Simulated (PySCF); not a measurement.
A PySCF script (with the pyscf-properties extension) for the NMR shieldings of `InChI=1S/C4H10Cl2OSi2/c1-2-7-9(6,3-5)4-8/h2H,1,3-4H2,8H3/t9-/m0/s1`, on a GFN2-xTB geometry:

```python
import basis_set_exchange as bse
import numpy as np
from pyscf import gto, dft
from pyscf.prop import nmr

atoms = """
C     3.030420    0.912224   -0.389543
C     1.889240    0.483609   -0.894696
O     1.163724   -0.499601   -0.305440
Si   -0.395008   -0.936101   -0.486904
Cl   -0.844609   -1.070486   -2.456127
C    -1.589376    0.257695    0.368525
Si   -1.409145    2.079331   -0.166702
C    -0.374592   -2.680085    0.290340
Cl   -2.040737   -3.218860    0.618681
H     3.423286    0.507830    0.526133
H     3.597552    1.677128   -0.884384
H     1.471885    0.874070   -1.814653
H    -1.439297    0.199056    1.446531
H    -2.614052   -0.065843    0.190610
H    -0.064174    2.551745    0.172092
H    -2.411059    2.865587    0.556141
H    -1.623042    2.199959   -1.609224
H     0.151692   -2.699738    1.240850
H     0.067488   -3.428269   -0.364201
"""
names = dict.fromkeys(["C", "O", "Si", "Cl", "H"], "pcSseg-1")
basis = {el: gto.basis.parse(bse.get_basis(n, elements=[el], fmt="nwchem")) for el, n in names.items()}
mol = gto.M(atom=atoms, basis=basis, charge=0, verbose=0)
mf = dft.RKS(mol, xc="PBE0")
mf.grids.level = 2
mf.grids.alignment = dft.numint.BLKSIZE   # the property module wants whole blocks of grid points
mf.conv_tol = 1e-9
mf.kernel()

calc = nmr.RKS(mf)   # GIAO
C = mf.mo_coeff
Co = C[:, mf.mo_occ > 0]
resp = mf.gen_response(singlet=True, hermi=2)
def vind(x):   # induced exchange potential for any number of trial vectors
    d = np.einsum("pi,xij,qj->xpq", C, 2 * x.reshape(-1, C.shape[1], Co.shape[1]), Co, optimize=True)
    return np.einsum("xpq,pi,qj->xij", resp(d - d.transpose(0, 2, 1)), C, Co, optimize=True).ravel()
mo1, _ = nmr.rhf.solve_mo1(calc, with_cphf=vind)
sigma = calc.kernel(mo1)
for i, s in enumerate(sigma):   # ppm
    w = np.linalg.eigvalsh((s + s.T) / 2)
    print("%2d %-2s iso %8.1f  s11 %8.1f  s22 %8.1f  s33 %8.1f" % (i, mol.atom_pure_symbol(i), w.mean(), *w))
```

Task: What are the results?

Result: 
```
 0 C  iso     84.5  s11    -21.7  s22    112.8  s33    162.5
 1 C  iso     35.0  s11    -79.1  s22     71.5  s33    112.7
 2 O  iso    187.9  s11    133.9  s22    166.6  s33    263.2
 3 Si iso    345.5  s11    320.1  s22    342.7  s33    373.7
 4 Cl iso    920.3  s11    824.8  s22    910.6  s33   1025.6
 5 C  iso    188.2  s11    175.3  s22    186.8  s33    202.5
 6 Si iso    427.1  s11    408.1  s22    410.8  s33    462.4
 7 C  iso    150.1  s11    131.3  s22    143.5  s33    175.4
 8 Cl iso    955.6  s11    868.8  s22    896.4  s33   1101.5
 9 H  iso     26.7  s11     23.4  s22     25.0  s33     31.8
10 H  iso     27.1  s11     24.5  s22     25.9  s33     30.9
11 H  iso     25.0  s11     21.7  s22     22.7  s33     30.6
12 H  iso     31.6  s11     26.0  s22     29.8  s33     38.8
13 H  iso     31.1  s11     25.5  s22     30.4  s33     37.5
14 H  iso     27.5  s11     23.0  s22     27.5  s33     32.0
15 H  iso     27.6  s11     23.7  s22     25.1  s33     34.2
16 H  iso     27.6  s11     23.6  s22     27.3  s33     32.0
17 H  iso     28.7  s11     22.5  s22     28.4  s33     35.1
18 H  iso     28.6  s11     23.3  s22     28.1  s33     34.4
```

These numbers come from an equivalent density-fitted implementation of the same equations, which agrees with the script to about 0.01 ppm for H and up to a few tenths of a ppm for heavy atoms, so last digits may differ.

Task: Turn these shieldings into chemical shifts. Chemical shifts δ = σref − σ; TMS for 13C (σref 186.93) and 29Si (σref 349.16) and 1H (σref 31.72); H2O for 17O (σref 336.08); 35Cl (σref 949.78) against HCl, all at this level.

Result: Averaging equivalent atoms: C 1: 151.9; C 0: 102.4; C 7: 36.8; C 5: -1.3; O 2: 148.2; Si 3: 3.7; Si 6: -77.9; Cl 4: 29; Cl 8: -6; H 11: 6.73; H 9: 4.98; H 10: 4.64; H 14/15/16: 4.12; H 18: 3.13; H 17: 3.04; H 13: 0.61; H 12: 0.14 ppm. Experimental scales use liquid or dissolved standards, which lie at an offset from isolated H2O (liquid H2O: subtract about 36 ppm).

Size and cost of the density-fitted run: 231 basis functions, 90 s wall time on 1 thread of an Arm Neoverse V1, shared host; peak memory 1.1 GiB.
